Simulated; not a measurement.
Ac3+, 86 electrons, occupied as [Rn].

Method: scalar-relativistic Kohn-Sham, PBEsol, spin-polarised, spherical densities, finite nucleus; Fermi nuclear charge, rms radius 5.6697 fm; computed with a radial shooting solver on a logarithmic mesh with Libxc functionals.

Energy parts (hartree):
part                       energy
total                 -25683.7855
kinetic                29778.7013
electron-nucleus      -64588.5308
Hartree                 9563.7131
exchange-correlation    -437.6691

Orbitals (lengths in bohr, moments of r in powers of bohr):
[
 {"orbital": "1s", "occ.": "2", "eigenvalue (hartree)": "-3931.323", "<1/r>": "115.6"},
 {"orbital": "2s", "occ.": "2", "eigenvalue (hartree)": "-726.5247", "<1/r>": "27.24"},
 {"orbital": "2p", "occ.": "6", "eigenvalue (hartree)": "-610.7101", "<1/r>": "23.15"},
 {"orbital": "3s", "occ.": "2", "eigenvalue (hartree)": "-181.7874", "<1/r>": "10.07"},
 {"orbital": "3p", "occ.": "6", "eigenvalue (hartree)": "-149.3348", "<1/r>": "8.907"},
 {"orbital": "3d", "occ.": "10", "eigenvalue (hartree)": "-119.6233", "<1/r>": "8.296"},
 {"orbital": "4s", "occ.": "2", "eigenvalue (hartree)": "-45.76116", "<1/r>": "4.380"},
 {"orbital": "4p", "occ.": "6", "eigenvalue (hartree)": "-35.13973", "<1/r>": "3.883"},
 {"orbital": "4d", "occ.": "10", "eigenvalue (hartree)": "-23.92984", "<1/r>": "3.506"},
 {"orbital": "4f", "occ.": "14", "eigenvalue (hartree)": "-11.86662", "<1/r>": "3.154"},
 {"orbital": "5s", "occ.": "2", "eigenvalue (hartree)": "-10.45252", "<1/r>": "1.944"},
 {"orbital": "5p", "occ.": "6", "eigenvalue (hartree)": "-7.24171", "<1/r>": "1.680"},
 {"orbital": "5d", "occ.": "10", "eigenvalue (hartree)": "-3.74982", "<1/r>": "1.373"},
 {"orbital": "6s", "occ.": "2", "eigenvalue (hartree)": "-2.28598", "<1/r>": "0.8243"},
 {"orbital": "6p", "occ.": "6", "eigenvalue (hartree)": "-1.51757", "<1/r>": "0.6690"}
]

The highest occupied level is 6p at -41.295 eV. Summed over all electrons, <r^2> = 51.98 bohr^2, which gives a Langevin (diamagnetic) susceptibility term of -41.2 x 10^-6 cm^3/mol. For comparison, the ionisation energy in NIST's Atomic Spectra Database is 45 eV (semi-empirical). In exact Kohn-Sham theory the highest level is minus the ionisation energy, but local and semilocal functionals leave it too shallow, through self-interaction and a potential that decays too fast; potentials with the right tail come closer.

Beside tabulated values, note that scalar-relativistic runs lack spin-orbit coupling.

Time and hardware: the calculation behind this took 0.27 s on one thread (processor not recorded).
